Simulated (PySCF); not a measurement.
# Dipole moment and polarisability of Cu(CNMe)F

Species: Cu(CNMe)F, C₂H₃CuFN (singlet state).
Structure used (PBE0-D3(BJ)/def2-SVP), in Å, numbered top down from 1:
```
atom  x, y, z in Å
Cu1    0.0193   -0.0337   -2.7133
C2     0.0210   -0.0240   -0.9144
N3     0.0183   -0.0127    0.2524
C4     0.0162    0.0037    1.6575
H5     0.2930    1.0040    2.0209
H6     0.7381   -0.7312    2.0422
H7    -0.9857   -0.2485    2.0345
F8     0.0181   -0.0432   -4.4635
```

Level: wB97X-D/def2-SVPD (PySCF), static field, nuclei fixed, core orbitals frozen in the response. The polarisability tensor in these axes (au):

```
x   39.94  0.00 -0.04
y    0.00 39.94  0.34
z   -0.04  0.34 81.23
```

**Question.** What are the eigenvalues, a third of the trace, and Δα (Δα² = ½Σ(αi − αj)² over the three pairs)?

**Answer.** Principal values 39.94, 39.94 and 81.24 au; mean 53.71 au = 7.96 Å³ = 8.85 × 10⁻⁴⁰ C²·m²/J; Δα = 41.30 au (77 % of the mean).

**Question.** What is the dipole moment, and where does it point?

**Answer.** (0.00, 0.08, 9.99) D, 9.99 D in size, pointing from the negative to the positive side. Measured along this direction, the outermost atoms are F8 at the negative end and H6, H7 and H5 at the positive end.

**Question.** Rayleigh depolarisation ratio (linearly polarised light, static tensor)?

**Answer.** ρ = 3Δα²/(45ᾱ² + 4Δα²) = 5116.8/(129790 + 6822.4) = 0.0375.

**Question.** Refractivity n − 1 of an ideal gas of it at 500 K and 1 atm, from the electronic α?

**Answer.** N = p/kT = 1.4678 × 10¹⁹ cm⁻³, so n − 1 = 2π × N × 7.96 × 10⁻²⁴ cm³ = 734 × 10⁻⁶ at long wavelengths.

**Question.** What molar refraction does this α imply?

**Answer.** Lorentz–Lorenz: R = (4π/3)N_A α = 2.5225 cm³/(mol·Å³) × 7.96 Å³ = 20.1 cm³/mol, in the limit of long wavelengths.

**Question.** Find the Langevin capture rate constant for NH4+ (18.034 u) meeting this molecule (122.955 u), k = 2.342 × 10⁻⁹ cm³/s × √(α in Å³ / reduced mass in u).

**Answer.** The reduced mass is 15.73 u, so k = 1.67 × 10⁻⁹ cm³/s. The formula leaves out the permanent dipole, which adds to the capture rate.

Isolated species at its PBE0-D3(BJ)/def2-SVP geometry, gas phase.

The TDDFT wB97X-D/def2-SVPD run behind this (8 atoms in its input) took 50 s of wall time on one thread of AMD EPYC, with a peak memory of 0.66 GiB. The host was shared, so the time is rough.
